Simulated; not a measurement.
The numbers below are computed, except where a source is named.
Effect of the nuclear size on neutral curium, [Rn] 5f7 6d1 7s2. Code: a radial shooting solver on a logarithmic mesh with Libxc functionals. Model: Dirac Kohn-Sham, exchange-only LDA, spin-unpolarised, spherical densities, finite nucleus; open shells fill j = l - 1/2 first; Fermi nuclear charge, rms radius 5.8153 fm. The rms radius is varied about that value; shifts are against it.

rms radius (fm) = 4.8151: total energy shift (eV) -171; density at nucleus (e/bohr^3) 9.715e+06; 1s1/2 shift (meV) -65300; 2s1/2 shift (meV) -11500; 6s1/2 shift (meV) -37.4; 6p1/2 shift (meV) 0.496; 7s1/2 shift (meV) -2.32; 6d3/2 shift (meV) 2.24; 7p1/2 (empty) shift (meV) 0.828
rms radius (fm) = 5.3384: total energy shift (eV) -83.0; density at nucleus (e/bohr^3) 9.107e+06; 1s1/2 shift (meV) -31700; 2s1/2 shift (meV) -5590; 6s1/2 shift (meV) -18.1; 6p1/2 shift (meV) 0.238; 7s1/2 shift (meV) -1.12; 6d3/2 shift (meV) 1.09; 7p1/2 (empty) shift (meV) 0.402
rms radius (fm) = 5.8153: total energy shift (eV) 0; density at nucleus (e/bohr^3) 8.632e+06; 1s1/2 shift (meV) 0.000; 2s1/2 shift (meV) 0.000; 6s1/2 shift (meV) 0.000; 6p1/2 shift (meV) 0.000; 7s1/2 shift (meV) 0.000; 6d3/2 shift (meV) 0.000; 7p1/2 (empty) shift (meV) 0.000
rms radius (fm) = 6.3445: total energy shift (eV) 95.2; density at nucleus (e/bohr^3) 8.174e+06; 1s1/2 shift (meV) 36400; 2s1/2 shift (meV) 6400; 6s1/2 shift (meV) 20.8; 6p1/2 shift (meV) -0.265; 7s1/2 shift (meV) 1.29; 6d3/2 shift (meV) -1.25; 7p1/2 (empty) shift (meV) -0.460
rms radius (fm) = 6.8097: total energy shift (eV) 181; density at nucleus (e/bohr^3) 7.818e+06; 1s1/2 shift (meV) 69400; 2s1/2 shift (meV) 12200; 6s1/2 shift (meV) 39.6; 6p1/2 shift (meV) -0.499; 7s1/2 shift (meV) 2.45; 6d3/2 shift (meV) -2.38; 7p1/2 (empty) shift (meV) -0.877

Slopes of the eigenvalues against <r^2> in GHz/fm^2, as finite differences over the two radii next to the reference (eigenvalue slopes, not the field-shift constants of lines): 1s1/2 1400000, 2s1/2 247000, 6s1/2 801, 6p1/2 -10.4, 7s1/2 49.6, 6d3/2 -48.1, 7p1/2 (empty) -17.7.

Cost: 5 timed runs behind this took 0.21 to 0.22 s of wall time each (median 0.21 s), on one thread (processor not recorded).
